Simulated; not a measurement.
Basis sets compared for Ga(SbMe3)Me3 (C6H18GaSb). Charge 0, multiplicity 1. Geometry PBE-D4/def2-SVP. The program on 4 threads of Arm Neoverse V2 on a shared host; times are rough, and most runs start from earlier orbitals.

Cartesian coordinates in Å:
```
Ga -0.805 1.126 -1.204
Sb 0.464 -0.630 0.663
C -0.695 -1.352 2.358
C 1.247 -2.546 -0.011
C 2.218 0.048 1.759
H -0.079 -2.012 2.998
H -1.574 -1.910 1.982
H -1.049 -0.484 2.946
H 0.424 -3.132 -0.464
H 2.023 -2.368 -0.779
H 1.683 -3.108 0.838
H 3.015 0.310 1.037
H 1.952 0.952 2.341
H 2.579 -0.744 2.444
C -1.478 2.470 0.128
H -2.011 3.285 -0.407
H -0.654 2.942 0.702
H -2.196 2.025 0.847
C -2.114 -0.199 -1.958
H -2.758 0.305 -2.710
H -2.786 -0.615 -1.179
H -1.608 -1.043 -2.471
C 0.815 1.592 -2.293
H 1.275 0.699 -2.764
H 1.590 2.109 -1.690
H 0.523 2.281 -3.115
```

In the def2 sets Sb takes a core potential; there is no spin–orbit coupling.

Binding counts from free atoms (Ga doublet, Sb quartet, C triplet, H doublet) in the same basis, without a counterpoise term.

```
           level  functions  energy (Eh)  HOMO (eV)  LUMO (eV)  binding per atom (eV)  wall time
 PBE-D4/def2-SVP        232   -2403.5193      -5.55      -0.59                   3.73      4.4 s
PBE0-D4/def2-SVP        232   -2403.6296      -6.79       0.17                   3.70        9 s
```

Problem. Estimate the rows for PBE-D4/def2-TZVP, PBE0-D4/def2-TZVP (with forces).

Solution. 
```json
{"level": "PBE-D4/def2-TZVP", "functions": "392", "energy (Eh)": "-2404.0495", "HOMO (eV)": "-5.69", "LUMO (eV)": "-0.86", "binding per atom (eV)": "3.72", "wall time": "8.5 s"}
{"level": "PBE0-D4/def2-TZVP (with forces)", "functions": "392", "energy (Eh)": "-2404.1479", "HOMO (eV)": "-6.88", "LUMO (eV)": "-0.11", "binding per atom (eV)": "3.69", "wall time": "31 s"}
```
